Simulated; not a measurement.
Results of a calculation; reference values are marked as such.
All-electron atom: Lu37+ in [Ar] 3d10 4s2 4p4.

Level of theory: Dirac Kohn-Sham, BLYP, spin-unpolarised, spherical densities, point nucleus; open shells fill j = l - 1/2 first (a radial shooting solver on a logarithmic mesh with Libxc functionals).

Energy parts (hartree):
part                       energy
total                 -13767.0679
kinetic                15446.8943
electron-nucleus      -32064.0626
Hartree                 3091.2038
exchange-correlation    -241.1034

Orbitals (lengths in bohr, moments of r in powers of bohr; <r^-3> diverges for s and p1/2; r(max) is where P^2 peaks; r(90%) holds 90 % of the orbital's charge):
orbital,occ.,eigenvalue (hartree),<r^-3>,<r^4>,r(90%),r(max)
1s1/2,2,-2380.849,-,7.068e-07,0.0351,0.01213
2s1/2,2,-453.9815,-,0.0001070,0.127,0.06945
2p1/2,2,-436.1189,-,0.00006492,0.112,0.05190
2p3/2,4,-394.9633,14180,0.00009133,0.122,0.05841
3s1/2,2,-146.2502,-,0.003777,0.307,0.1947
3p1/2,2,-138.4852,-,0.003330,0.299,0.1825
3p3/2,4,-129.4317,3258,0.004235,0.317,0.1956
3d3/2,4,-116.5035,561.2,0.002840,0.288,0.1534
3d5/2,6,-114.5050,484.6,0.003055,0.293,0.1570
4s1/2,2,-67.57183,-,0.05744,0.602,0.4182
4p1/2,2,-64.28248,-,0.05774,0.604,0.4143
4p3/2,2,-61.43117,1049,0.06882,0.631,0.4354
4d3/2,0,-56.13582,176.0,0.06606,0.628,0.4190
4d5/2,0,-55.51655,151.2,0.06929,0.635,0.4249
5s1/2,0,-38.98723,-,0.4801,1.02,0.7518

The highest occupied level is 4p3/2 at -1671.6 eV. For comparison, the ionisation energy in NIST's Atomic Spectra Database is 1696 eV (theoretical). In exact Kohn-Sham theory the highest level is minus the ionisation energy, but local and semilocal functionals leave it too shallow, through self-interaction and a potential that decays too fast; potentials with the right tail come closer. Summed over all electrons, <r^2> = 2.126 bohr^2, which gives a Langevin (diamagnetic) susceptibility term of -1.68 x 10^-6 cm^3/mol.

Beside tabulated values, note that spin-unpolarised runs miss the spin-polarisation part of the exchange energy of open shells.

Cost: the run behind this took 0.14 s (wall time) on one thread (processor not recorded).
